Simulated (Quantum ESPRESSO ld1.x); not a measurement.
The numbers below are computed, except where a source is named.
All-electron atom: Ge XXVII in [He] 2s2 2p2. Code: ld1.x of Quantum ESPRESSO 7.5. Model: Dirac Kohn-Sham, LDA (Slater exchange, VWN5 correlation), spin-unpolarised, spherical densities, point nucleus; open shells are shared between the two j in proportion to 2j + 1.

Spin-orbit splittings of the eigenvalues, e(l+1/2) - e(l-1/2), with zeta = 2 splitting/(2l+1) and mean radii in bohr:

\begin{tabular}{lrrrrr}
shell & occ. & splitting (eV) & zeta (eV) & <r> j=l-1/2 & <r> j=l+1/2 \\ \hline
2p & 2 & 37.82 & 25.21 & 0.1674 & 0.1705 \\
3p & 0 & 10.30 & 6.868 & 0.4387 & 0.4431 \\
3d & 0 & 2.747 & 1.099 & 0.3803 & 0.3817 \\
\end{tabular}

Cost: the run behind this took 1.2 s of wall time on one thread (processor not recorded).
